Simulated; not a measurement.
Exchange energies: the exact (Fock) value of the Kohn-Sham orbitals and density-functional approximations, in hartree. Species: Ag [Kr] 4d10 5s1; S+ [Ne] 3s2 3p3; As3+ [Ar] 3d10 4s2; I2+ [Kr] 4d10 5s2 5p3; Sr [Kr] 5s2. Method: non-relativistic Kohn-Sham, exchange-only B88, spin-polarised, spherical densities, point nucleus; computed with a radial shooting solver on a logarithmic mesh with Libxc functionals. Every spin shell is full or empty, so the densities are truly spherical. Functionals are evaluated on that one density, not self-consistently.

functional        Ag        S+      As3+       I2+        Sr
exact       -143.821  -24.7478  -80.4578  -173.355  -101.849
LDA          -136.74   -22.777   -75.929   -165.10   -96.326
B88          -143.93   -24.746   -80.636   -173.38   -101.91
PW86         -143.67   -24.873   -80.662   -172.96   -101.86
B86b         -143.90   -24.769   -80.644   -173.32   -101.91
EV93         -143.52   -25.055   -80.678   -172.77   -101.78
TPSS         -143.52   -24.801   -80.520   -172.80   -101.71
revTPSS      -142.59   -24.634   -79.937   -171.73   -101.00
SCAN         -144.14   -24.817   -80.726   -173.62   -102.09
r2SCAN       -143.75   -24.753   -80.516   -173.14   -101.80
Tao-Mo       -142.75   -24.716   -80.055   -171.92   -101.15

Timing: 5 timed runs behind this needed 0.14 to 0.25 s of wall time each (median 0.21 s), on one thread (processor not recorded).
